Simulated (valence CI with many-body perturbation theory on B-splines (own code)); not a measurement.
**Isoelectronic trend, 50 electrons, Sn to Th40+**

Method: valence CI with perturbative core correlation (CI+MBPT): four valence electrons over a frozen Dirac-Fock core [Kr] 4d10, a basis of 11 s, 11 p, 9 d, 7 f, 5 g, 2 h, 1 i functions for each j, with the one-electron correlation potential Σ1, the two-electron term Σ2, the three-electron term Σ3, Breit, model QED; selected CI, second order for the rest, scaled by the run's own slope (own B-spline code, finite nucleus). Basis and details of the method differ along the sequence, and some ions are missing.

Excitation energies in eV above the lowest level of each ion. Labels name the leading LS component, so a column can jump where levels mix; a blank means that no level of the computed list carries the label, and where several do, the lowest of them is shown. The ionisation energies from NIST are mostly theoretical or semi-empirical. By estimate, terms of the open shell hold to 2 to 4 % up to charges of about 25 and to about 1 % beyond; near the neutral end and where shells cross, configurations can be misplaced by 0.1 to 0.6 eV.

```
  Ion  Lowest level  IE (eV)   IE, NIST (eV)  4f4 5I_4  4f4 5I_5  4f4 5I_6  4f4 5F_1  4f4 5G_2  4f4 5G_3
   Sn  5s2 5p2 3P_0   7.3391         7.34392                                                            
  I3+  5s2 5p2 3P_0   40.548  40.357 ± 0.025                                                            
 Ba6+  5s2 5p2 3P_0   87.488          86 ± 2                                                            
 Pr9+  5s2 5p2 3P_0   146.64         148 ± 7                                                            
Sm12+  4f2 5s2 3H_4   229.11        237 ± 12                                                            
Tb15+      4f4 5I_4   318.66        325 ± 16         0    0.4642    0.9443     2.856     3.980     4.100
Er18+      4f4 5I_4   440.35        450 ± 22         0    0.7596     1.505     3.478     4.667     4.870
Lu21+      4f4 5I_4   578.45        600 ± 30         0     1.176     2.257     4.185     5.428     5.713
 W24+      4f4 5I_4   732.67     734.1 ± 1.7         0     1.748     3.236     5.019     6.324     6.681
Ir27+      4f4 5I_4   902.81        920 ± 50         0     2.517     4.471     6.027     7.429     7.826
Hg30+      4f4 5I_4   1088.8       1110 ± 60         0     3.522     5.982     7.255     8.757     9.196
Bi33+      4f4 5I_4   1290.4       1310 ± 70         0     4.806     7.784     8.749     10.35     10.84
Fr37+      4f4 5I_4   1583.8       1600 ± 80         0     7.017     10.67     11.23     12.97     13.52
Th40+      4f4 5I_4   1822.1       1830 ± 90         0     9.098     13.22     13.52     15.36     15.96
```

(1) Does the computed ground configuration or its J change in this range?

Shares of the ionisation energy in eV, for some of the ions:

```
  Ion     Σ1      Σ2       Σ3     Breit      QED
   Sn  0.457  -0.256  0.00339  -0.00437  0.00321
 Ba6+   1.41  -0.442  -0.0309   -0.0640  0.00774
Sm12+   2.82    2.92   -0.122    0.0852   0.0383
Er18+   3.09    7.15   0.0378    0.0307   0.0279
 W24+   3.39    8.51   0.0483   -0.0538   0.0489
Hg30+   3.59    9.46   0.0591    -0.217   0.0774
Fr37+   3.75    10.3   0.0698    -0.515    0.122
```

## Answers

(1) Yes, from 5s2 5p2 3P_0 in Pr9+ to 4f2 5s2 3H_4 in Sm12+; from 4f2 5s2 3H_4 in Sm12+ to 4f4 5I_4 in Tb15+.

Cost: 14 timed runs behind this took 3.5 to 14 min of wall time each (median 5 min), on one thread of various Arm Neoverse and Intel Xeon processors. The hosts were shared with other jobs.
